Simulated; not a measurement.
Question: Rg, configuration [Rn] 5f14 6d10 7s1 (a chosen configuration; the ground configuration is not known). All-electron calculation, scalar-relativistic Kohn-Sham, LDA (Slater exchange, Perdew-Wang correlation), spin-polarised, spherical densities, finite nucleus; open shells are filled with parallel spins first (spin-orbit coupling, left out, can overturn this in heavy ions); Fermi nuclear charge, rms radius 6.05 fm (estimated from 0.836 A^(1/3) + 0.57 fm). Program: a radial shooting solver on a logarithmic mesh with Libxc functionals. Some entries of the table are withheld. Estimate them.

orbital  occ.  eigenvalue (hartree)  <r^2> (bohr^2)  <1/r> (bohr^-1)
1s up       1             -6884.819       0.0001454            182.5
1s down     1             -6884.818       0.0001454            182.5
2s up       1             -1395.003        0.002116            43.11
2s down     1             -1395.003        0.002116            43.11
2p up       3             -1055.701        0.002182            30.98
2p down     3             -1055.700        0.002182            30.98
3s up       1             -372.6540         0.01376            15.40
3s down     1             -372.6538         0.01376            15.40
3p up       3             -282.0136         0.01640            12.12
3p down     3             -282.0134         0.01640            12.12
3d up       5             -225.7665         0.01400            10.92
3d down     5             -225.7662         0.01400            10.92
4s up       1             -105.5911         0.06151            6.738
4s down     1             -105.5908         0.06151            6.738
4p up       3             -76.24747         0.07754            5.499
4p down     3             -76.24706         0.07754            5.499
4d up       5             -54.85548         0.08364            4.922
4d down     5             -54.85505         0.08364            4.922
4f up       7             -34.82314         0.07580            4.565
4f down     7             -34.82273         0.07580            4.565
5s up       1             -26.93594          0.2378            3.193
5s down     1             -26.93536          0.2378            3.193
5p up       3             -17.16895          0.3188            2.616
5p down     3             -17.16823          0.3188            2.616
5d up       5              -9.41672          0.4115            2.229
5d down     5              -9.41577          0.4115            2.229
6s up       1              -4.64328           1.006            1.437
6s down     1              -4.64177           1.006            1.437
5f up       7              -2.32641          0.6219            1.779
5f down     7              -2.32518          0.6216            1.780
6p up       3              -2.07609           1.611            1.098
6p down     3              -2.07257           1.606            1.099
7s up       1              -0.32499           7.473           0.4947
7s down     0              -0.30665           7.548           0.4940
6d up       5              -0.24853           4.124              (1)
6d down     5              -0.23631           4.086              (2)
7p up       0              -0.03770           25.68           0.2730
7p down     0              -0.02763           29.72           0.2584

Answer: 
(1) 6d up <1/r> (bohr^-1): 0.7015
(2) 6d down <1/r> (bohr^-1): 0.7059

Cost: the run behind this took 0.42 s of wall time on one thread (processor not recorded).
